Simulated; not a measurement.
The numbers below are computed, except where a source is named.
Effect of the nuclear size on neutral francium, [Rn] 7s1. Code: a radial shooting solver on a logarithmic mesh with Libxc functionals. Model: Dirac Kohn-Sham, exchange-only LDA, spin-unpolarised, spherical densities, finite nucleus; Fermi nuclear charge, rms radius 5.6951 fm. The rms radius is varied about that value; shifts are against it.

rms radius (fm),total energy shift (eV),density at nucleus (e/bohr^3),1s1/2 shift (meV),2s1/2 shift (meV),5p1/2 shift (meV),6s1/2 shift (meV),6p1/2 shift (meV),7s1/2 shift (meV),7p1/2 (empty) shift (meV)
4.6985,-71.6,4.477e+06,-28200,-4500,0.247,-9.53,0.995,-0.403,0.265
5.2964,-29.5,4.219e+06,-11600,-1850,0.098,-3.92,0.409,-0.166,0.109
5.6951,0,4.069e+06,0.000,0.000,0.000,0.000,0.000,0.000,0.000
6.0311,25.7,3.955e+06,10100,1610,-0.082,3.42,-0.356,0.145,-0.095
6.5665,68.1,3.791e+06,26800,4280,-0.209,9.06,-0.943,0.383,-0.252

Slopes of the eigenvalues against <r^2> in GHz/fm^2, as finite differences over the two radii next to the reference (eigenvalue slopes, not the field-shift constants of lines): 1s1/2 630000, 2s1/2 101000, 5p1/2 -5.23, 6s1/2 213, 6p1/2 -22.2, 7s1/2 9.02, 7p1/2 (empty) -5.92.

Time and hardware: 5 timed runs behind this took 0.25 to 0.26 s of wall time each (median 0.26 s), on one thread (processor not recorded).
